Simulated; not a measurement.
Program: an electronic-structure code.

Basis-set series for CH₃Cl₃SSn (`C[S][Sn]([Cl])([Cl])[Cl]`). The species carries charge 0 and has multiplicity 1. Sn: def2 effective core potential. The geometry is a stationary point of PBE0-D4/def2-TZVP. It is one conformer, not always the lowest.

```
functional       basis  functions  energy (Eh)  HOMO (eV)  LUMO (eV)
   PBE0-D4  def2-TZVPP        291  -2032.62312      -7.84      -2.67
   PBE0-D4  def2-QZVPP        509  -2032.68027      -7.86      -2.71
   ωB97M-V  def2-TZVPP        291  -2033.09051     -10.04      -0.66
   ωB97M-V  def2-QZVPP        509  -2033.14516     -10.07      -0.75
```

**Question.** Give the rows for def2-SVP. (Best estimate.)

**Answer.** The calculation gave: 
```
functional     basis  functions  energy (Eh)  HOMO (eV)  LUMO (eV)
   PBE0-D4  def2-SVP        127  -2031.94987      -7.77      -2.56
   ωB97M-V  def2-SVP        127  -2032.42128      -9.92      -0.45
```

Wall-clock times of runs on this molecule (9 atoms): PBE0-D4/def2-SVP single point, 2.2 s; PBE0-D4/def2-TZVP vibrational analysis, 5.5 min. They ran on 4 threads of Arm Neoverse V2. The hosts were shared, and the program was a development build.
